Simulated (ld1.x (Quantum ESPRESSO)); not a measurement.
## Pseudopotential generation for Ti: RRKJ, PBE, fully relativistic.

Input for ld1.x (Quantum ESPRESSO) 7.5:

```
&input
   title='Ti', zed=22., rel=2, dft='PBE', iswitch=3,
   config='[Ar] 3d2 4s1.5 4p0', rel_dist='average',
   nld=5, rlderiv=1.95, eminld=-7.0, emaxld=5.0, deld=0.02
 /
 &inputp
   pseudotype=2, tm=.false., rho0=0.001, lloc=2,
   nlcc=.true., new_core_ps=.true., rcore=0.85,
   file_pseudopw='Ti.UPF', file_wfcaegen='ae.wfc', file_wfcncgen='nc.wfc', file_beta='beta', file_chi='chi'
 /
3
3S  1  0   2.00   0.00  1.50  1.50  0.0
3P  2  1   6.00   0.00  1.05  1.05  0.0
3D  3  2   2.00   0.00  1.80  1.80  0.0
 &test
   configts(1)='3s2 3p6 3d2 4s1.5 4p0'
 /
```

Command:

```bash
ld1.x < Ti.in > Ti.out
```

Resulting log (shortened: banner, matrices, multipoles, cross overlaps and the repeated all-electron block are left out):

```
Program LD1 v.7.5
     --------------------------- All-electron run ----------------------------

     Ti
     dirac relativistic calculation

     atomic number is 22.00
     dft =PBE   lsd =0 sic =0 latt =0  beta=0.20 tr2=1.0E-14
     Exchange-correlation= PBE
                           (   1   4   3   4   0   0   0)
     mesh =1177 r(mesh) = 100.37945 a.u. xmin = -7.00 dx = 0.01250
     1 Ry =  13.60569312 eV, c = 137.03599908

     n l j   nl                  e(Ry)          e(Ha)          e(eV)
     Spin orbit split results
     1 0 0.5 1S 1( 2.00)      -358.0539      -179.0270     -4871.5717
     2 0 0.5 2S 1( 2.00)       -39.7078       -19.8539      -540.2525
     2 1 0.5 2P 1( 2.00)       -33.1799       -16.5900      -451.4362
     2 1 1.5 2P 1( 4.00)       -32.7557       -16.3778      -445.6633
     3 0 0.5 3S 1( 2.00)        -4.8570        -2.4285       -66.0829
     3 1 0.5 3P 1( 2.00)        -3.1426        -1.5713       -42.7579
     3 1 1.5 3P 1( 4.00)        -3.0943        -1.5472       -42.1006
     3 2 1.5 3D 1( 0.80)        -0.5643        -0.2822        -7.6778
     3 2 2.5 3D 1( 1.20)        -0.5608        -0.2804        -7.6305
     4 0 0.5 4S 1( 1.50)        -0.5377        -0.2689        -7.3163
     4 1 0.5 4P 1( 0.00)        -0.2905        -0.1452        -3.9523
     4 1 1.5 4P 1( 0.00)        -0.2878        -0.1439        -3.9158
     Averaged results
     1 0     1S 1( 2.00)      -358.0539      -179.0270     -4871.5717
     2 0     2S 1( 2.00)       -39.7078       -19.8539      -540.2525
     2 1     2P 1( 6.00)       -32.8971       -16.4485      -447.5876
     3 0     3S 1( 2.00)        -4.8570        -2.4285       -66.0829
     3 1     3P 1( 6.00)        -3.1104        -1.5552       -42.3197
     3 2     3D 1( 2.00)        -0.5622        -0.2811        -7.6494
     4 0     4S 1( 1.50)        -0.5377        -0.2689        -7.3163
     4 1     4P 1( 0.00)        -0.2887        -0.1444        -3.9280

     final scf error:  5.1E-15 reached in  23 iterations

     Etot =   -1706.932689 Ry,    -853.466345 Ha,  -23224.002354 eV

     Ekin =    1723.586773 Ry,     861.793387 Ha,   23450.592708 eV
     Encl =   -4055.222781 Ry,   -2027.611391 Ha,  -55174.116708 eV
     Eh   =     708.430278 Ry,     354.215139 Ha,    9638.684960 eV
     Exc  =     -83.726959 Ry,     -41.863480 Ha,   -1139.163314 eV

     normalization and overlap integrals

     s(1S/1S) =  1.000000  <r> =   0.0696  <r2> =    0.0065  r(max) =   0.0455
     s(2S/2S) =  1.000000  <r> =   0.3247  <r2> =    0.1248  r(max) =   0.2682
     s(2P/2P) =  1.000000  <r> =   0.2881  <r2> =    0.1025  r(max) =   0.2169
     s(2P/2P) =  1.000000  <r> =   0.2907  <r2> =    0.1043  r(max) =   0.2196
     s(3S/3S) =  1.000000  <r> =   1.0071  <r2> =    1.1704  r(max) =   0.8685
     s(3P/3P) =  1.000000  <r> =   1.0807  <r2> =    1.3768  r(max) =   0.9016
     s(3P/3P) =  1.000000  <r> =   1.0888  <r2> =    1.3977  r(max) =   0.9016
     s(3D/3D) =  1.000000  <r> =   1.5633  <r2> =    3.2664  r(max) =   0.9841
     s(3D/3D) =  1.000000  <r> =   1.5687  <r2> =    3.2895  r(max) =   0.9841
     s(4S/4S) =  1.000000  <r> =   3.3374  <r2> =   12.7429  r(max) =   2.8475
     s(4P/4P) =  1.000000  <r> =   4.2729  <r2> =   21.0783  r(max) =   3.5217
     s(4P/4P) =  1.000000  <r> =   4.2989  <r2> =   21.3303  r(max) =   3.5660

     ------------------------ End of All-electron run ------------------------

     --------------------- Generating NC pseudopotential ---------------------

      Generating local pot.: lloc=2, j= 1.50, matching radius rcloc =   1.8000

      Generating local pot.: lloc=2, j= 2.50, matching radius rcloc =   1.8000

      Computing core charge for nlcc:

       r > 0.86 : true rho core
      Core charge pseudized with two Bessel functions
      Integrated core pseudo-charge :   2.54

     Fully relativistic calculation: |psi|^2

     Wfc 3S LC norm =  0.99977829 SC norm =  0.00022098 missing  0.00000073

     Wfc 3P LC norm =  0.99980976 SC norm =  0.00018983 missing  0.00000041

     Wfc 3P LC norm =  0.99981202 SC norm =  0.00018608 missing  0.00000190

      Wfc   3S  rcut= 1.505  Estimated cut-off energy=       23.29 Ry
      Using 4 Bessel functions for this wfc, rho(0) = 0.001
      This function has    0 nodes for 0 < r <    1.505

      Wfc   3P  rcut= 1.061  Estimated cut-off energy=      156.41 Ry
      This function has    0 nodes for 0 < r <    1.061

      Wfc   3P  rcut= 1.061  Estimated cut-off energy=      156.32 Ry
      This function has    0 nodes for 0 < r <    1.061

     ------------------- End of pseudopotential generation -------------------

     Computing logarithmic derivative in   1.94493
     Computing logarithmic derivative in   1.94493
     Computing the partial wave expansion
     R is outside the sphere for l=    0 j= 0.50
     R is outside the sphere for l=    1 j= 0.50
     R is outside the sphere for l=    1 j= 1.50
       no projector for channel:   2
       no projector for channel:   2

     ---------------------- Testing the pseudopotential ----------------------

     Ti
     dirac relativistic calculation

     atomic number is 22.00   valence charge is 12.00
     dft =PBE   lsd =0 sic =0 latt =0  beta=0.20 tr2=1.0E-14
     mesh =1177 r(mesh) = 100.37945 xmin = -7.00 dx = 0.01250

     n l  j  nl             e AE (Ry)       e PS (Ry)    De AE-PS (Ry)
     1 0 0.5 3S   1( 2.00)       -4.85701       -4.85700       -0.00000
     2 1 0.5 3P   1( 2.00)       -3.14265       -3.14265       -0.00000
     2 1 1.5 3P   1( 4.00)       -3.09434       -3.09434        0.00000
     3 2 1.5 3D   1( 0.80)       -0.56431       -0.56222       -0.00209
     3 2 2.5 3D   1( 1.20)       -0.56083       -0.56222        0.00139
     2 0 0.5 4S   1( 1.50)       -0.53773       -0.52176       -0.01597  !
     3 1 0.5 4P   1( 0.00)       -0.29049       -0.28407       -0.00642  !
     3 1 1.5 4P   1( 0.00)       -0.28781       -0.28160       -0.00621  !

     eps = 9.1E-15  iter = 16

     Etot =   -1706.932689 Ry,    -853.466345 Ha,  -23224.002354 eV
     Etotps =  -117.412183 Ry,     -58.706091 Ha,   -1597.474127 eV

     Ekin =      47.905274 Ry,      23.952637 Ha,     651.784457 eV
     Encl =    -259.408638 Ry,    -129.704319 Ha,   -3529.434322 eV
     Ehrt =      88.778087 Ry,      44.389043 Ha,    1207.887401 eV
     Ecxc =     -17.057484 Ry,      -8.528742 Ha,    -232.078893 eV
     (Ecc =      -2.159705 Ry,      -1.079853 Ha,     -29.384286 eV)
     Epseu=      22.370579 Ry,      11.185289 Ha,     304.367229 eV

     ---------------------- End of pseudopotential test ----------------------
```

ld1.x takes every shell without a wave as core, so the model core holds the 4s electrons as well and exchange and correlation see them twice. This cancels in the reference configuration, but the file is broken for other ones, and its errors say nothing about a proper core correction.

Generation and configuration tests took about 1.8 s on one core of a shared server CPU.

Transferability test of the new file with ld1.x, input:

```
&input
   title='Ti', zed=22., rel=2, dft='PBE', iswitch=2,
   config='[Ar] 3d2 4s1.5 4p0', rel_dist='average'
 /
 &test
   file_pseudo='Ti.UPF', nconf=8,
   configts(1)='3s2 3p6 3d2 4s1.5 4p0',
   configts(2)='3s2 3p6 3d2 4s2 4p0',
   configts(3)='3s2 3p6 3d2 4s1 4p0',
   configts(4)='3s2 3p6 3d2 4s0 4p0',
   configts(5)='3s2 3p6 3d2.5 4s1.5 4p0',
   configts(6)='3s2 3p6 3d0 4s0 4p0',
   configts(7)='3s2 3p6 3d1 4s2 4p1',
   configts(8)='3s2 3p6 3d2 4s0 4p2'
 /
```

```bash
ld1.x < Ti.test.in > Ti.test.out
```

Pseudopotential blocks of its output, shortened (energy terms left out):

```
     ---------------------- Testing the pseudopotential ----------------------

     n l  j  nl             e AE (Ry)       e PS (Ry)    De AE-PS (Ry)
     1 0 0.5 3S   1( 2.00)       -4.85701       -4.85700       -0.00000
     2 1 0.5 3P   1( 2.00)       -3.14265       -3.14265       -0.00000
     2 1 1.5 3P   1( 4.00)       -3.09434       -3.09434        0.00000
     3 2 1.5 3D   1( 0.80)       -0.56431       -0.56222       -0.00209
     3 2 2.5 3D   1( 1.20)       -0.56083       -0.56222        0.00139
     2 0 0.5 4S   1( 1.50)       -0.53773       -0.52176       -0.01597  !
     3 1 0.5 4P   1( 0.00)       -0.29049       -0.28407       -0.00642  !
     3 1 1.5 4P   1( 0.00)       -0.28781       -0.28160       -0.00621  !

     eps = 3.8E-15  iter = 21

     Etot =   -1706.932689 Ry,    -853.466345 Ha,  -23224.002354 eV
     Etotps =  -117.412179 Ry,     -58.706090 Ha,   -1597.474080 eV

     ---------------------- End of pseudopotential test ----------------------

          ---------------------- Testing the pseudopotential ----------------------

     n l  j  nl             e AE (Ry)       e PS (Ry)    De AE-PS (Ry)
     1 0 0.5 3S   1( 2.00)       -4.60271       -4.60291        0.00019
     2 1 0.5 3P   1( 2.00)       -2.88801       -2.88840        0.00039
     2 1 1.5 3P   1( 4.00)       -2.83966       -2.84007        0.00041
     3 2 1.5 3D   1( 0.80)       -0.31512       -0.31268       -0.00244
     3 2 2.5 3D   1( 1.20)       -0.31173       -0.31268        0.00095
     2 0 0.5 4S   1( 2.00)       -0.32827       -0.30828       -0.01998  !
     3 1 0.5 4P   1( 0.00)       -0.10908       -0.09816       -0.01092  !
     3 1 1.5 4P   1( 0.00)       -0.10711       -0.09638       -0.01074  !

     eps = 4.1E-15  iter = 16

     Etot =   -1707.148548 Ry,    -853.574274 Ha,  -23226.939254 eV
     Etotps =  -117.618916 Ry,     -58.809458 Ha,   -1600.286871 eV
     dEtot_ae =      -0.215858 Ry
     dEtot_ps =      -0.206736 Ry,   Delta E=      -0.009122 Ry

     ---------------------- End of pseudopotential test ----------------------

          ---------------------- Testing the pseudopotential ----------------------

     n l  j  nl             e AE (Ry)       e PS (Ry)    De AE-PS (Ry)
     1 0 0.5 3S   1( 2.00)       -5.13811       -5.13842        0.00031
     2 1 0.5 3P   1( 2.00)       -3.42383       -3.42398        0.00015
     2 1 1.5 3P   1( 4.00)       -3.37554       -3.37567        0.00014
     3 2 1.5 3D   1( 0.80)       -0.83770       -0.83685       -0.00084
     3 2 2.5 3D   1( 1.20)       -0.83413       -0.83685        0.00273
     2 0 0.5 4S   1( 1.00)       -0.76070       -0.75189       -0.00881  !
     3 1 0.5 4P   1( 0.00)       -0.48772       -0.48985        0.00213
     3 1 1.5 4P   1( 0.00)       -0.48434       -0.48675        0.00241

     eps = 9.7E-15  iter = 20

     Etot =   -1706.608574 Ry,    -853.304287 Ha,  -23219.592534 eV
     Etotps =  -117.094378 Ry,     -58.547189 Ha,   -1593.150170 eV
     dEtot_ae =       0.324116 Ry
     dEtot_ps =       0.317802 Ry,   Delta E=       0.006314 Ry

     ---------------------- End of pseudopotential test ----------------------

          ---------------------- Testing the pseudopotential ----------------------

     n l  j  nl             e AE (Ry)       e PS (Ry)    De AE-PS (Ry)
     1 0 0.5 3S   1( 2.00)       -5.77252       -5.77015       -0.00237
     2 1 0.5 3P   1( 2.00)       -4.05694       -4.05465       -0.00230
     2 1 1.5 3P   1( 4.00)       -4.00855       -4.00623       -0.00232
     3 2 1.5 3D   1( 0.80)       -1.44879       -1.44860       -0.00019
     3 2 2.5 3D   1( 1.20)       -1.44500       -1.44860        0.00360
     2 0 0.5 4S   1( 0.00)       -1.24179       -1.24890        0.00712  !
     3 1 0.5 4P   1( 0.00)       -0.91552       -0.94286        0.02734  !
     3 1 1.5 4P   1( 0.00)       -0.91052       -0.93851        0.02799  !

     eps = 7.9E-15  iter = 14

     Etot =   -1705.611030 Ry,    -852.805515 Ha,  -23206.020265 eV
     Etotps =  -116.097471 Ry,     -58.048736 Ha,   -1579.586564 eV
     dEtot_ae =       1.321659 Ry
     dEtot_ps =       1.314708 Ry,   Delta E=       0.006951 Ry

     ---------------------- End of pseudopotential test ----------------------

          ---------------------- Testing the pseudopotential ----------------------

     n l  j  nl             e AE (Ry)       e PS (Ry)    De AE-PS (Ry)
     1 0 0.5 3S   1( 2.00)       -4.46335       -4.45902       -0.00433
     2 1 0.5 3P   1( 2.00)       -2.75477       -2.75018       -0.00459
     2 1 1.5 3P   1( 4.00)       -2.70702       -2.70243       -0.00460
     3 2 1.5 3D   1( 1.00)       -0.21404       -0.20877       -0.00527  !
     3 2 2.5 3D   1( 1.50)       -0.21098       -0.20877       -0.00222
     2 0 0.5 4S   1( 1.50)       -0.29705       -0.27959       -0.01746  !
     3 1 0.5 4P   1( 0.00)       -0.09349       -0.08458       -0.00891  !
     3 1 1.5 4P   1( 0.00)       -0.09182       -0.08306       -0.00876  !

     eps = 3.3E-16  iter = 19

     Etot =   -1707.122616 Ry,    -853.561308 Ha,  -23226.586431 eV
     Etotps =  -117.601334 Ry,     -58.800667 Ha,   -1600.047663 eV
     dEtot_ae =      -0.189926 Ry
     dEtot_ps =      -0.189155 Ry,   Delta E=      -0.000771 Ry

     ---------------------- End of pseudopotential test ----------------------

          ---------------------- Testing the pseudopotential ----------------------

     n l  j  nl             e AE (Ry)       e PS (Ry)    De AE-PS (Ry)
     1 0 0.5 3S   1( 2.00)       -8.37288       -8.33429       -0.03859  !
     2 1 0.5 3P   1( 2.00)       -6.60706       -6.57543       -0.03163  !
     2 1 1.5 3P   1( 4.00)       -6.55311       -6.52188       -0.03123  !
     3 2 1.5 3D   1( 0.00)       -3.84470       -3.79196       -0.05274  !
     3 2 2.5 3D   1( 0.00)       -3.83916       -3.79196       -0.04720  !
     2 0 0.5 4S   1( 0.00)       -2.73778       -2.75057        0.01279  !
     3 1 0.5 4P   1( 0.00)       -2.26620       -2.30220        0.03600  !
     3 1 1.5 4P   1( 0.00)       -2.25582       -2.29335        0.03754  !

     eps = 4.1E-15  iter = 10

     Etot =   -1700.449025 Ry,    -850.224513 Ha,  -23135.787609 eV
     Etotps =  -110.966929 Ry,     -55.483464 Ha,   -1509.781979 eV
     dEtot_ae =       6.483664 Ry
     dEtot_ps =       6.445251 Ry,   Delta E=       0.038414 Ry

     ---------------------- End of pseudopotential test ----------------------

          ---------------------- Testing the pseudopotential ----------------------

     n l  j  nl             e AE (Ry)       e PS (Ry)    De AE-PS (Ry)
     1 0 0.5 3S   1( 2.00)       -5.06860       -5.07520        0.00660  !
     2 1 0.5 3P   1( 2.00)       -3.33636       -3.34488        0.00853  !
     2 1 1.5 3P   1( 4.00)       -3.28622       -3.29486        0.00864  !
     3 2 1.5 3D   1( 0.40)       -0.68772       -0.68816        0.00045
     3 2 2.5 3D   1( 0.60)       -0.68353       -0.68816        0.00463
     2 0 0.5 4S   1( 2.00)       -0.45726       -0.43152       -0.02574  !
     3 1 0.5 4P   1( 0.33)       -0.19056       -0.17239       -0.01817  !
     3 1 1.5 4P   1( 0.67)       -0.18754       -0.16960       -0.01794  !

     eps = 2.3E-15  iter = 21

     Etot =   -1706.805185 Ry,    -853.402593 Ha,  -23222.267575 eV
     Etotps =  -117.259275 Ry,     -58.629638 Ha,   -1595.393717 eV
     dEtot_ae =       0.127504 Ry
     dEtot_ps =       0.152904 Ry,   Delta E=      -0.025400 Ry

     ---------------------- End of pseudopotential test ----------------------

          ---------------------- Testing the pseudopotential ----------------------

     n l  j  nl             e AE (Ry)       e PS (Ry)    De AE-PS (Ry)
     1 0 0.5 3S   1( 2.00)       -4.79129       -4.78568       -0.00561  !
     2 1 0.5 3P   1( 2.00)       -3.07617       -3.07062       -0.00555  !
     2 1 1.5 3P   1( 4.00)       -3.02782       -3.02226       -0.00556  !
     3 2 1.5 3D   1( 0.80)       -0.48696       -0.48075       -0.00621  !
     3 2 2.5 3D   1( 1.20)       -0.48339       -0.48075       -0.00264
     2 0 0.5 4S   1( 0.00)       -0.43036       -0.40951       -0.02084  !
     3 1 0.5 4P   1( 0.67)       -0.19154       -0.17550       -0.01604  !
     3 1 1.5 4P   1( 1.33)       -0.18911       -0.17317       -0.01593  !

     eps = 9.0E-15  iter = 22

     Etot =   -1706.686444 Ry,    -853.343222 Ha,  -23220.652016 eV
     Etotps =  -117.170667 Ry,     -58.585334 Ha,   -1594.188144 eV
     dEtot_ae =       0.246245 Ry
     dEtot_ps =       0.241512 Ry,   Delta E=       0.004733 Ry

     ---------------------- End of pseudopotential test ----------------------
```
